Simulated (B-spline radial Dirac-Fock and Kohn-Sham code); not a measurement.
**Atomic SCF run for Bh⁷⁺**

ΔSCF core binding energies without Breit or QED terms, calculated with a radial atomic solver.

Input (task.json):

```json
{"items": [{"Z": 107, "q": 7, "cfg": [[1, 0, 2], [2, 0, 2], [2, 1, 6], [3, 0, 2], [3, 1, 6], [3, 2, 10], [4, 0, 2], [4, 1, 6], [4, 2, 10], [4, 3, 14], [5, 0, 2], [5, 1, 6], [5, 2, 10], [5, 3, 14], [6, 0, 2], [6, 1, 6]], "A": 270, "rrms": 5.9733, "do": "settings", "holes": ["K", "L3", "M5"],
  "settings": [{"rel": "dirac", "method": "b88,", "nuc": "fermi", "radius_factor": 1.0, "rmax": 45.0, "h": 0.3, "order": 8, "points": 10, "c_factor": 1.0, "maxit": 60, "damp": 0.5, "ndamp": 3, "tol": 1e-08}]}]}
```

Command: `python xray2_run.py task.json out`

Ground-state iterations:

```
iter   energy (Ha)        error
   1   -41746.06775242  5.72e+00
   2   -41762.64928152  1.29e+00
   3   -41778.01051870  2.41e-01
   4   -41778.49713049  9.14e-02
   5   -41778.54828323  3.99e-02
   6   -41778.55520042  2.67e-03
   7   -41778.55521479  1.35e-04
   8   -41778.55521493  2.40e-05
   9   -41778.55521493  1.33e-05
  10   -41778.55521493  4.79e-07
```

The ground state converged in 10 iterations, with total energy -41778.55521 Ha, virial ratio 1.73481 and highest orbital energy -118.34 eV. ΔSCF binding energies: K (1s) 170366.1 eV, L3 (2p3/2) 24577.0 eV, M5 (3d5/2) 5504.2 eV.
